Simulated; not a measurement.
Reactions of `C=CCC1CO1`.

Isolated molecules relaxed with PBE0-D4/def2-TZVP; ΔE leaves out vibrations. CCSD(T)/CBS adds triple-zeta CCSD(T) − MP2 to the extrapolated MP2 energy (def2 sets, frozen cores). This one scheme is used for every species. DFT in def2-TZVPP. For Se outer-core shells are correlated without core-valence functions, which leaves a few kJ/mol of doubt a bond. Scalar relativity is left out up to krypton. Each species was taken in one conformer, which may not be the lowest.

```csv
reaction,CCSD(T)/CBS(def2) (kcal/mol)
`C=CCC1CO1` + H–F → `FCC1CO1` + `C=C`,14.8
`C=CCC1CO1` + H₂Se → `[SeH]C1CO1` + `C=CC`,5.0
`C=CCC1CO1` + H₂S → `SCC1CO1` + `C=C`,?
`C=CCC1CO1` + `CC(=O)O` → `C=COC(C)=O` + `CC1CO1`,8.0
`C=CCC1CO1` → `C=C1CC1(C)O`,2.7
`C=CCC1CO1` + H–F → `FC1CO1` + `C=CC`,?
`C=CCC1CO1` + `N[SiH3]` → `C=CCN[SiH3]` + `C1CO1`,12.1
`C=CCC1CO1` + `C=CC` → `C=CC(=C)C` + `CC1CO1`,?
`C=CCC1CO1` + `F[SiH2]Cl` → `C=CC[SiH](F)Cl` + `C1CO1`,-8.1
```

(1) Fill in the missing values. (An estimate is asked.)

Largest T1 diagnostic: 0.015, for `CC(=O)O`.

## Answers

(1) Computed: `C=CCC1CO1` + H₂S → `SCC1CO1` + `C=C`: +4.4 kcal/mol; `C=CCC1CO1` + H–F → `FC1CO1` + `C=CC`: +8.2 kcal/mol; `C=CCC1CO1` + `C=CC` → `C=CC(=C)C` + `CC1CO1`: -7.2 kcal/mol.

Wall-clock times of runs on species here: PBE0-D4/def2-TZVP vibrational analysis (18 runs), 1.2 s to 4.2 min each. They ran on 2 to 4 threads of various AMD EPYC, Arm Neoverse and Intel Xeon processors (where recorded). Some shared hosts; development build.
